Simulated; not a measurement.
Values are calculated unless marked as measured or tabulated.
Sg2+, configuration [Rn] 5f14 6d3 7s1 (the NIST ground configuration). Code: a radial shooting solver on a logarithmic mesh with Libxc functionals. Model: Dirac Kohn-Sham, AM05, spin-unpolarised, spherical densities, point nucleus; open shells fill j = l - 1/2 first.

Normalised radial functions P(r) = r R(r) (large component), r in bohr:

r	6p3/2	6d5/2
0.001229	0.0032	0.0000
0.00143	0.0042	0.0000
0.001679	0.0056	0.0000
0.00197	0.0074	0.0001
0.002312	0.0098	0.0001
0.002691	0.0127	0.0001
0.003158	0.0166	0.0002
0.003706	0.0216	0.0004
0.004349	0.0280	0.0006
0.005063	0.0356	0.0009
0.005942	0.0455	0.0013
0.006973	0.0577	0.0020
0.008182	0.0723	0.0031
0.009526	0.0885	0.0046
0.01118	0.1079	0.0069
0.01312	0.1291	0.0103
0.01539	0.1509	0.0151
0.01807	0.1713	0.0219
0.02103	0.1868	0.0307
0.02468	0.1952	0.0430
0.02896	0.1908	0.0590
0.03399	0.1685	0.0787
0.03957	0.1272	0.1004
0.04643	0.0609	0.1248
0.05449	-0.0251	0.1479
0.06394	-0.1205	0.1645
0.07444	-0.2029	0.1684
0.08735	-0.2574	0.1529
0.1025	-0.2540	0.1117
0.1203	-0.1766	0.0433
0.14	-0.0388	-0.0409
0.1643	0.1418	-0.1337
0.1929	0.2995	-0.2060
0.2263	0.3647	-0.2297
0.2635	0.2958	-0.1887
0.3092	0.0871	-0.0774
0.3628	-0.1960	0.0799
0.4258	-0.4393	0.2356
0.4997	-0.5267	0.3339
0.5817	-0.4089	0.3346
0.6826	-0.0977	0.2261
0.8011	0.3075	0.0280
0.9401	0.6812	-0.2137
1.094	0.9158	-0.4361
1.284	0.9949	-0.6219
1.507	0.9167	-0.7333
1.769	0.7360	-0.7633
2.059	0.5302	-0.7240
2.416	0.3307	-0.6284
2.836	0.1794	-0.4992
3.327	0.0833	-0.3603
3.874	0.0341	-0.2393
4.546	0.0109	-0.1382
5.335	0.0028	-0.0694
6.26	0.0005	-0.0296
7.288	0.0001	-0.0111
8.552	0.0000	-0.0032
10.04	0.0000	-0.0007

6p3/2: eigenvalue -52.285 eV, 4 radial nodes at r = 0.0521, 0.145, 0.325, 0.711 bohr, <r> = 1.44 bohr, 90 % of the charge inside 2.07 bohr. 6d5/2 (empty): eigenvalue -19.058 eV, 3 radial nodes at r = 0.130, 0.336, 0.817 bohr, <r> = 2.13 bohr, 90 % of the charge inside 3.21 bohr.

Time and hardware: the run behind this took 0.25 s (wall time) on one thread of Arm Neoverse V2. The host was shared, so the time is rough.
